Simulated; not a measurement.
Results of a calculation; reference values are marked as such.
Species: Bh+. Configuration: [Hg] 5f14 6p5 6d4 7s2 7p1 (not the ground configuration). Code: a radial shooting solver on a logarithmic mesh with Libxc functionals. Model: Dirac Kohn-Sham, SOGGA, spin-unpolarised, spherical densities, finite nucleus; open shells fill j = l - 1/2 first; Fermi nuclear charge, rms radius 5.97 fm (estimated from 0.836 A^(1/3) + 0.57 fm).

Unscreened Slater integrals over Kohn-Sham orbitals (hartree). Large and small components are both included. Empty in this configuration: 6d5/2.

\begin{tabular}{lr}
integral & value \\ \hline
F0(7p1/2,7p1/2) & 0.28713 \\
F0(7p1/2,7s1/2) & 0.31118 \\
G1(7p1/2,7s1/2) & 0.20568 \\
F0(7p1/2,6d3/2) & 0.33860 \\
G1(7p1/2,6d3/2) & 0.10132 \\
F0(7p1/2,5f7/2) & 0.37009 \\
G4(7p1/2,5f7/2) & 0.013394 \\
F0(7p1/2,6d5/2) & 0.33399 \\
G3(7p1/2,6d5/2) & 0.082465 \\
F0(7s1/2,7s1/2) & 0.34483 \\
F0(7s1/2,6d3/2) & 0.38837 \\
G2(7s1/2,6d3/2) & 0.13285 \\
F0(7s1/2,5f7/2) & 0.43803 \\
G3(7s1/2,5f7/2) & 0.020817 \\
F0(7s1/2,6d5/2) & 0.38105 \\
G2(7s1/2,6d5/2) & 0.14651 \\
F0(6d3/2,6d3/2) & 0.47762 \\
F2(6d3/2,6d3/2) & 0.25302 \\
F0(6d3/2,5f7/2) & 0.59637 \\
F2(6d3/2,5f7/2) & 0.18462 \\
G3(6d3/2,5f7/2) & 0.064995 \\
G5(6d3/2,5f7/2) & 0.050909 \\
F0(6d3/2,6d5/2) & 0.46184 \\
F2(6d3/2,6d5/2) & 0.24360 \\
G2(6d3/2,6d5/2) & 0.24253 \\
G4(6d3/2,6d5/2) & 0.16156 \\
F0(5f7/2,5f7/2) & 1.0779 \\
F2(5f7/2,5f7/2) & 0.54440 \\
F4(5f7/2,5f7/2) & 0.36027 \\
F6(5f7/2,5f7/2) & 0.26658 \\
F0(5f7/2,6d5/2) & 0.56373 \\
F2(5f7/2,6d5/2) & 0.16325 \\
F4(5f7/2,6d5/2) & 0.080833 \\
G1(5f7/2,6d5/2) & 0.062184 \\
G3(5f7/2,6d5/2) & 0.053116 \\
G5(5f7/2,6d5/2) & 0.041991 \\
F0(6d5/2,6d5/2) & 0.44773 \\
F2(6d5/2,6d5/2) & 0.23666 \\
F4(6d5/2,6d5/2) & 0.15741 \\
\end{tabular}

Run time: the run behind this needed 0.22 s (wall time) on one thread (processor not recorded).
